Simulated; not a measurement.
All-electron atom: Nd I in [Xe] 4f4 6s2. Method: scalar-relativistic Kohn-Sham, PBEsol, spin-polarised, spherical densities, finite nucleus; open shells are filled with parallel spins first (spin-orbit coupling, left out, can overturn this in heavy ions); Fermi nuclear charge, rms radius 4.9123 fm; computed with a radial shooting solver on a logarithmic mesh with Libxc functionals.

Normalised radial functions P(r) = r R(r), r in bohr:

r	6s up	4f up
0.001328	0.0140	0.0000
0.001814	0.0179	0.0000
0.002478	0.0227	0.0000
0.003359	0.0280	0.0000
0.004588	0.0340	0.0000
0.006268	0.0399	0.0000
0.008564	0.0443	0.0000
0.01161	0.0451	0.0000
0.01586	0.0396	0.0001
0.02166	0.0244	0.0003
0.02959	-0.0022	0.0010
0.04043	-0.0367	0.0028
0.05479	-0.0658	0.0078
0.07485	-0.0694	0.0210
0.1023	-0.0266	0.0524
0.1397	0.0522	0.1191
0.1893	0.1050	0.2390
0.2587	0.0596	0.4299
0.3534	-0.0762	0.6666
0.4828	-0.1547	0.8751
0.6543	-0.0462	0.9598
0.8939	0.1693	0.8893
1.221	0.2452	0.7070
1.668	0.0557	0.4895
2.261	-0.2621	0.3006
3.089	-0.4987	0.1614
4.22	-0.5262	0.0786
5.765	-0.3646	0.0330
7.813	-0.1649	0.0112
10.67	-0.0448	0.0027
14.58	-0.0065	0.0004

6s up: eigenvalue -3.591 eV, 5 radial nodes at r = 0.0290, 0.115, 0.300, 0.701, 1.76 bohr, <r> = 4.37 bohr, 90 % of the charge inside 6.43 bohr. 4f up: eigenvalue -2.586 eV, 0 radial nodes, <r> = 1.10 bohr, 90 % of the charge inside 1.95 bohr.

Timing: the calculation behind this took 0.24 s of wall time on one thread (processor not recorded).
